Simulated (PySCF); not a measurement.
Assigning NMR signals

Geometry:
```csv
atom,x (Å),y (Å),z (Å)
Mo1,-0.008,0.002,-1.183
C2,-0.004,0.001,0.924
N3,-0.004,0.000,2.095
C4,0.010,-0.001,3.499
H5,0.537,0.889,3.874
H6,0.524,-0.899,3.873
H7,-1.018,0.007,3.890
C8,-0.008,-0.001,-3.214
O9,-0.008,-0.005,-4.360
C10,2.039,-0.009,-1.174
O11,3.183,-0.016,-1.169
C12,-2.054,0.013,-1.169
O13,-3.198,0.016,-1.159
C14,0.006,2.048,-1.175
O15,0.013,3.192,-1.166
C16,-0.018,-2.045,-1.167
O17,-0.020,-3.189,-1.159
```

Calculated, not measured (PySCF): PBE0/pcSseg-1 (def2-TZVP on Mo) with gauge-including orbitals, structure optimised with PBE0-D3(BJ)/def2-SVP. A single conformation, scalar relativity only through the core potential, averaged over atoms made equivalent by symmetry, fast rotation or ring inversion, no solvent model.

Chemical shifts δ = σref − σ; TMS for 13C, all at this level.

Assign these signals to the numbered atoms. 13C{1H} NMR (computed): δ 218.3, 217.3, 174.4, 27.1.

## Answers


218.3 → C8, carbon bonded to Mo, O
217.3 → C10/C12/C14/C16, carbon bonded to Mo, O
174.4 → C2, carbon bonded to Mo, N
27.1 → C4, carbon bonded to N, 3 H

C8 and C10/C12/C14/C16 lie closer than the usual error of such a calculation, so a measured spectrum could show them in the other order.

Mo is described by an effective core potential, so it has no shielding of its own here; spin–orbit effects on the atoms bonded to it, which can be large, are absent, and the values of these neighbours are rough. Shifts are as computed, not scaled to solution data. Of 1309 compounds with measured shifts, 239 miss one by over three times the rms of a fit or turn the order of signals round; such compounds aren't used in these exercises.

Time and hardware: the PBE0/pcSseg-1 Mo:def2-TZVP NMR shielding run behind this (17 atoms in its input) took 56 s of wall time on 2 threads of Intel Xeon 6975P-C, with a peak memory of 2.2 GiB. The host was shared with other jobs.
